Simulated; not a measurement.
Values are calculated unless marked as measured or tabulated.
Ne4+, 6 electrons, occupied as [He] 2s1 2p2 3p1 (not the ground configuration). Level of theory: scalar-relativistic Kohn-Sham, LDA (Slater exchange, VWN5 correlation), spin-unpolarised, spherical densities, finite nucleus; Fermi nuclear charge, rms radius 3.0055 fm (a radial shooting solver on a logarithmic mesh with Libxc functionals).

Local quantities along the radius. ELF = 1/(1 + alpha^2) is the electron localisation function; alpha = (tau - tau_W)/tau_unif compares the Pauli kinetic energy density with that of the uniform gas; -r V(r) is the screened charge that the Kohn-Sham potential presents (atomic units). tau is taken from the large components.

r (bohr)    ELF     alpha  -r V(r)
0.005016  1.000  0.003907    9.913
0.00561   1.000  0.003958    9.902
0.006326  1.000  0.004024    9.890
0.007075  1.000  0.004096    9.877
0.007914  1.000  0.004182    9.862
0.008852  1.000  0.004281    9.845
0.009981  1.000  0.004407    9.825
0.01116   1.000  0.004544    9.804
0.01249   1.000  0.004705    9.780
0.01397   1.000  0.004893    9.754
0.01575   1.000  0.005131    9.722
0.01761   1.000  0.005395    9.688
0.0197    1.000  0.005708    9.650
0.02221   1.000  0.006111    9.605
0.02484   1.000  0.006565    9.558
0.02779   1.000  0.007115    9.506
0.03108   1.000  0.007788    9.447
0.03505   1.000  0.008685    9.378
0.0392    1.000  0.009740    9.306
0.04384   1.000   0.01108    9.227
0.04904   1.000   0.01279    9.140
0.05529   1.000   0.01522    9.039
0.06185   1.000   0.01827    8.936
0.06917   1.000   0.02242    8.825
0.07737   0.999   0.02818    8.706
0.08724   0.999   0.03709    8.570
0.09758   0.998   0.04943    8.435
0.1091    0.995   0.06804    8.294
0.1231    0.990   0.09956    8.135
0.1376    0.979    0.1474    7.981
0.154     0.951    0.2262    7.821
0.1722    0.886    0.3580    7.655
0.1942    0.736    0.5994    7.473
0.2172    0.516    0.9687    7.298
0.2429    0.306     1.506    7.121
0.2717    0.180     2.131    6.942
0.3063    0.129     2.603    6.753
0.3426    0.131     2.572    6.581
0.3832    0.179     2.139    6.414
0.4321    0.288     1.571    6.240
0.4833    0.425     1.162    6.080
0.5406    0.549    0.9057    5.923
0.6046    0.628    0.7693    5.768
0.6817    0.657    0.7229    5.607
0.7625    0.628    0.7698    5.461
0.8529    0.528    0.9455    5.320
0.954     0.348     1.370    5.185
1.076     0.151     2.372    5.049
1.203     0.060     3.968    4.935
1.346     0.033     5.391    4.840
1.505     0.036     5.191    4.769
1.697     0.067     3.721    4.714
1.898     0.128     2.610    4.672
2.123     0.188     2.075    4.631
2.394     0.207     1.958    4.582
2.677     0.176     2.161    4.529
2.995     0.120     2.703    4.467
3.35      0.065     3.792    4.399
3.777     0.025     6.196    4.321
4.224     0.008     11.12    4.249
4.725     0.002     22.82    4.182
5.285     0.000     54.16    4.124
5.959     0.000     163.5    4.075

On this mesh the ELF has minima near r = 0.31, 1.3 bohr, which separate the shells, and maxima near 0.68 (0.66), 2.4 (0.21).

Timing: the run behind this took 0.05 s (wall time) on one thread (processor not recorded).
